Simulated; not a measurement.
Results of a calculation; reference values are marked as such.
All-electron atom: Mt I in [Rn] 5f14 6d7 7s2 (a chosen configuration; the ground configuration is not known).

Code: a radial shooting solver on a logarithmic mesh with Libxc functionals. Model: Dirac Kohn-Sham, PBE, spin-unpolarised, spherical densities, finite nucleus; open shells fill j = l - 1/2 first; Fermi nuclear charge, rms radius 6.02 fm (estimated from 0.836 A^(1/3) + 0.57 fm).

Energy parts (eV):
total: -1195950.50
kinetic: 1656999.61
electron-nucleus: -3265731.02
Hartree: 430877.86
exchange-correlation: -18096.95

Orbitals (lengths in bohr, moments of r in powers of bohr; r(90%) holds 90 % of the orbital's charge):
| orbital | occ. | eigenvalue (eV) | <r^4> | <r> | r(90%) |
|---|---|---|---|---|---|
| 1s1/2 | 2 | -177781.2 | 7.436e-08 | 0.01035 | 0.0196 |
| 2s1/2 | 2 | -35635.89 | 9.092e-06 | 0.04245 | 0.0684 |
| 2p1/2 | 2 | -34682.15 | 4.808e-06 | 0.03319 | 0.0579 |
| 2p3/2 | 4 | -25386.23 | 0.00001328 | 0.04605 | 0.0751 |
| 3s1/2 | 2 | -9466.428 | 0.0003261 | 0.1121 | 0.167 |
| 3p1/2 | 2 | -9001.903 | 0.0002646 | 0.1038 | 0.159 |
| 3p3/2 | 4 | -6768.929 | 0.0005503 | 0.1267 | 0.190 |
| 3d3/2 | 4 | -6038.173 | 0.0003331 | 0.1082 | 0.168 |
| 3d5/2 | 6 | -5643.386 | 0.0004025 | 0.1145 | 0.177 |
| 4s1/2 | 2 | -2654.481 | 0.006167 | 0.2407 | 0.345 |
| 4p1/2 | 2 | -2429.072 | 0.005975 | 0.2364 | 0.343 |
| 4p3/2 | 4 | -1800.192 | 0.01125 | 0.2786 | 0.402 |
| 4d3/2 | 4 | -1447.893 | 0.01078 | 0.2703 | 0.399 |
| 4d5/2 | 6 | -1343.354 | 0.01260 | 0.2818 | 0.415 |
| 4f5/2 | 6 | -880.1875 | 0.01059 | 0.2615 | 0.399 |
| 4f7/2 | 8 | -849.7984 | 0.01139 | 0.2669 | 0.406 |
| 5s1/2 | 2 | -663.3965 | 0.09201 | 0.4794 | 0.675 |
| 5p1/2 | 2 | -564.3883 | 0.1016 | 0.4885 | 0.693 |
| 5p3/2 | 4 | -388.8011 | 0.1919 | 0.5731 | 0.812 |
| 5d3/2 | 4 | -244.2723 | 0.2638 | 0.6109 | 0.882 |
| 5d5/2 | 6 | -219.0293 | 0.3125 | 0.6372 | 0.920 |
| 6s1/2 | 2 | -110.5330 | 1.780 | 1.003 | 1.42 |
| 6p1/2 | 2 | -76.6881 | 2.500 | 1.082 | 1.54 |
| 5f5/2 | 6 | -51.4829 | 0.8346 | 0.7681 | 1.17 |
| 5f7/2 | 8 | -46.5722 | 0.9332 | 0.7877 | 1.20 |
| 6p3/2 | 4 | -43.3324 | 5.888 | 1.330 | 1.91 |
| 7s1/2 | 2 | -7.9911 | 111.5 | 2.709 | 4.00 |
| 6d3/2 | 4 | -7.0461 | 34.33 | 1.899 | 2.93 |
| 6d5/2 | 3 | -4.8729 | 54.62 | 2.090 | 3.27 |
| 7p1/2 | 0 | -2.4438 | 463.5 | 3.679 | 5.70 |

The highest occupied level is 6d5/2 at -4.873 eV. The density falls to 0.001 e/bohr^3 at r = 4.55 bohr. Summed over all electrons, <r^2> = 82.10 bohr^2, which gives a Langevin (diamagnetic) susceptibility term of -65 x 10^-6 cm^3/mol. The electron density at the nucleus is 2.675e+07 e/bohr^3.

The calculation behind this took 0.21 s (wall time) on one thread (processor not recorded).
